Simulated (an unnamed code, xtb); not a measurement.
**Two structures of CH4ClSi2**

Structure a: a doublet given by its coordinates. Structure b: a doublet given by its coordinates. Both are isolated molecules in the gas phase, relaxed with PBE0-D3(BJ)/def2-SVP.

a (Å):

```xyz
8

C     0.1187   -0.0140    1.5662
Cl   -3.2910    0.9849    0.7678
Si   -0.7191   -0.9038    0.1456
Si   -2.8660   -0.5511   -0.6556
H    -0.5700    0.7348    1.9836
H     1.0366    0.4899    1.2232
H     0.4016   -0.7259    2.3583
H     0.1801   -1.9351   -0.4696
```

Close contacts (Å): C1–Si3 1.87, Cl2–Si4 2.14, Si3–Si4 2.32, C1–H5 1.10, C1–H6 1.10, C1–H7 1.10, Si3–H8 1.50.

b (Å):

```csv
atom,x (Å),y (Å),z (Å)
C,0.0672,0.4154,1.3483
Cl,-2.2985,1.3548,-0.4969
Si,-1.3868,-0.2805,0.3973
Si,-2.2044,-2.3804,0.1077
H,0.7471,0.9441,0.6608
H,0.6165,-0.3887,1.8585
H,-0.2868,1.1463,2.0932
H,-1.0130,-2.7377,1.0218
```

Close contacts (Å): C1–Si3 1.87, Cl2–Si3 2.07, Si3–Si4 2.27, C1–H5 1.10, C1–H6 1.10, C1–H7 1.10, Si4–H8 1.54.

Problem. Estimate which is lower in electronic energy at CCSD(T)/def2-SVP + ΔMP2/def2-TZVPP, and by roughly how much.

Solution. Too close to call at this level: CCSD(T)/def2-SVP + ΔMP2/def2-TZVPP gives E(b) − E(a) = −2.20 kJ/mol.

Level by level:

```tsv
level	geometry	E(b) − E(a) (kJ/mol)	departure from the last row (kJ/mol)	job, with rough time for the two
PBE0-D3(BJ)/def2-SVP	PBE0-D3(BJ)/def2-SVP	+3.00	+5.19	optimisation, 40 s
HF/def2-SVP	PBE0-D3(BJ)/def2-SVP	+8.89	+11.09	part of the CCSD(T) run
MP2/def2-SVP	PBE0-D3(BJ)/def2-SVP	−0.07	+2.12	part of the CCSD(T) run
CCSD(T)/def2-SVP	PBE0-D3(BJ)/def2-SVP	+2.47	+4.67	single point
CCSD(T)/def2-SVP + ΔMP2/def2-TZVPP	PBE0-D3(BJ)/def2-SVP	−2.20		single point, 23 s
```

The largest departure from CCSD(T)/def2-SVP + ΔMP2/def2-TZVPP is that of HF/def2-SVP, 11.09 kJ/mol. Levels run at GFN2-xTB geometries aren't shown. The last row adds to CCSD(T) the change of the MP2 difference between the two basis sets, here −4.67 kJ/mol.

With harmonic frequencies from PBE0-D3(BJ)/def2-SVP (ideal gas, rigid rotor, one conformer each, 298.15 K, 1 atm): the zero-point term adds −2.02 kJ/mol; ΔH is −3.93 and ΔG −4.45 kJ/mol.

Open shells are spin-unrestricted. The correlated steps freeze 16 core orbitals. Codes used: unnamed code; the last row on 2 threads of Intel(R) Xeon(R) 6975P-C (Granite Rapids) on a shared host.
